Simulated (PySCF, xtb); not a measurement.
C4H2ClF, SMILES Cl/C(F)=C/C#C.

Harmonic wavenumbers (cm⁻¹) from GFN2-xTB (xtb 6.7.1) at its own minimum, in rising order: 116, 126, 288, 347, 380, 444, 484, 643, 646, 794, 800, 998, 1051, 1234, 1658, 2252, 3093, 3399.

### Question
What does B3LYP-D3(BJ)/def2-SVP (PySCF 2.14.0) give at its own minimum? (An estimate is asked for; the answer gives what the named calculation found.)

### Answer
134, 136, 332, 397, 447, 489, 581, 656, 715, 824, 858, 1031, 1119, 1342, 1709, 2216, 3194, 3471. Paired by order, the mean absolute difference is 54 cm⁻¹ and the zero-point energies are 26.8 and 28.1 kcal/mol.
